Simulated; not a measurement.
Reactions of C2H8Si (`C[SiH2]C`).

Program: an electronic-structure code. Geometries: PBE0-D4/def2-TZVP. ΔE: electronic, gas phase. CBS: MP2 limit from def2 TZ/QZ plus the TZ coupled-cluster correction, frozen cores. This one scheme is used for every species. Elements past krypton have def2 core potentials. For Br, Sn, Ti outer-core shells are correlated without core-valence functions, which leaves a few kJ/mol of doubt a bond. Scalar relativity is left out up to krypton. One conformer a species, not always the lowest. Close contacts that the SMILES don't draw, and that count in the energies: S···B 2.24 Å in `CBC(C)=S`.

Q: Order these by ΔE at CCSD(T)/CBS, lowest first. (Best estimate.)
A. `C[SiH2]C` + `BBr` → `C[SiH2]BBr` + CH₄
B. `C[SiH2]C` + `CBC(C)=S` → `C[SiH2]C(C)=S` + `CBC`
C. `C[SiH2]C` + `[CH3][AlH][OH]` → `[CH3][AlH][O][SiH2]C` + CH₄
D. `C[SiH2]C` + `C[O][SnH2][SH]` → `C[SiH2][SnH2][SH]` + `COC`
E. `C[SiH2]C` + `C=C(F)S` → `C=C(F)SC` + `C[SiH3]`
F. `C[SiH2]C` + `[SH][Ti]([Cl])([Cl])[Cl]` → `C[SiH2][S][Ti]([Cl])([Cl])[Cl]` + CH₄
G. `C[SiH2]C` + `SS` → `C[SiH2]SS` + CH₄
H. `C[SiH2]C` + `OC[NH][AlH2]` → `C[SiH2]NCO` + `[CH3][AlH2]`

A: C (-1.25 eV), F (-0.96 eV), G (-0.74 eV), A (+0.08 eV), B (+0.23 eV), E (+0.38 eV), H (+0.54 eV), D (+0.73 eV).

Largest T1 diagnostic: 0.026, for `[SH][Ti]([Cl])([Cl])[Cl]`, so its coupled-cluster energy is less sure.

Wall times of runs on species here: PBE0-D4/def2-TZVP vibrational analysis (16 runs), 1.7 s to 3.7 min each. They ran on 2 to 4 threads of various AMD EPYC, Arm Neoverse and Intel Xeon processors (where recorded), plus one NVIDIA H100 GPU for one of the runs. Some shared hosts and GPUs; development build.
